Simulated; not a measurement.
`C[S][Zn][Br]` + H–F → `[F][Zn][Br]` + CH₃SH at 400 K and 1 bar (ligand exchange at a Zn–S bond).

Isolated molecules relaxed with PBE0-D4/def2-TZVP; ΔE leaves out vibrations. CBS: MP2 limit from def2 TZ/QZ plus the TZ coupled-cluster correction, frozen cores. This one scheme is used for every species. For Br outer-core shells are correlated without core-valence functions, which leaves a few kJ/mol of doubt a bond. Scalar relativity is left out up to krypton. Each species was taken in one conformer, which may not be the lowest.

| species | CCSD(T)/CBS energy (Eh) | H − E (kJ/mol) | S (J/(mol·K)) |
| --- | --- | --- | --- |
| `C[S][Zn][Br]` | -4789.42259 | 133.9 | 387.8 |
| H–F | -100.39570 | 36.5 | 182.2 |
| `[F][Zn][Br]` | -4451.58211 | 26.9 | 299.1 |
| CH₃SH | -438.22835 | 138.7 | 269.4 |

H − E and S are ideal-gas, rigid-rotor, harmonic terms from PBE0-D4/def2-TZVP, for one conformer and one mirror image of each species. 1 Eh = 2625.50 kJ/mol, R = 8.31446 J/(mol·K).

Task: By hand: ΔE, ΔH, ΔS and ΔG.

Result: ΔE = (-4451.58211) + (-438.22835) − (-4789.42259) − (-100.39570) = 0.00783 Eh = 20.6 kJ/mol. Δ(H − E) = 26.9 + 138.7 − 133.9 − 36.5 = -4.8, so ΔH = 15.8 kJ/mol. ΔS = 299.1 + 269.4 − 387.8 − 182.2 = -1.5 J/(mol·K). ΔG = 15.8 − 400 × (-1.5)/1000 = 16.4 kJ/mol.

Task: By hand: the equilibrium constant, and the temperature at which ΔG would vanish if ΔH and ΔS stayed fixed.

Result: log₁₀ K = −ΔG/(RT ln 10) = -2.1. ΔH and −TΔS have one sign here, so there is no such temperature.

The number of gas molecules stays the same, so ΔS is small and ΔH decides. A doubt of 5 kJ/mol in ΔE shifts log₁₀ K by 0.7 here. Other conformers and mirror images would add mixing entropy, several J/(mol·K) or more a flexible species. These are equilibria of isolated gas molecules and say nothing of rates. Largest T1 diagnostic: 0.014 (customary marks: 0.02 for closed shells, 0.045 for open ones).

ΔS is within the doubt of such terms, so its sign, and with it that verdict, could turn.

Wall-clock times of runs on species here (2 to 7 atoms): PBE0-D4/def2-TZVP relaxation (4 runs), 0.76 to 27 s each; PBE0-D4/def2-TZVP vibrational analysis (4 runs), 1.2 to 73 s each. They ran on 2 to 4 threads of various Arm Neoverse and Intel Xeon processors (where recorded). Some hosts were shared, so the times are rough. The program was a development build.
